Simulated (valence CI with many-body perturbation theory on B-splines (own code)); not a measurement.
**Bh⁶⁶⁺: key properties**

Level of theory: configuration interaction combined with many-body perturbation theory (CI+MBPT): five valence electrons over a frozen Dirac-Fock core [Kr], radial functions for each j: 7 s, 7 p, 8 d, 6 f, 4 g, 1 h, with the one-electron correlation potential Σ1 (screened to all orders), the two-electron term Σ2, the three-electron term Σ3, Breit, model QED; selected single and double excitations, second order for the rest, scaled by the run's own slope (own B-spline code, finite nucleus).

No measured spectrum was set against this ion. As an estimate, large intervals hold to a few tenths of a per cent, small ones and those within an open d or f shell to about a per cent. The list stops below the first excitations out of the core. Only levels of the ground parity were solved; by the run's estimate the other parity begins above the list, which can be wrong where configurations are misplaced.

Levels are named by their leading jj configuration (3d3/2^4 stands for four electrons in 3d with j = 3/2), which in mixed levels can hold well under half, so a name can repeat and another be missing.

Rates and lifetimes use the calculated energies. Strong lines usually hold to 10 to 20 %, long lifetimes can be off by a factor of two.

**Question.** What is the ground level?

**Answer.** (4d3/2^4 4d5/2) J=5/2, composition 28 % 4d5 2D + 21 % 4d5 4P + 21 % 4d5 2F, g = 1.215.

**Question.** What is the ionisation energy?

**Answer.** 4665.9 eV; NIST lists 4660 ± 40 eV (theoretical).

**Question.** How well does LS coupling describe the low levels?

**Answer.** Among the lowest 10 levels the leading LS term, summed over configurations, holds 40 % on average. For single configurations the figures are 40 % in LS and 99 % in jj coupling. Terms mix most in the J = 5/2 level at 932780 cm⁻¹, where the leading one holds 28 %.

The calculation behind this took 72 s of wall time on one thread of Arm Neoverse V2. The host was shared with other jobs, which can slow a run.
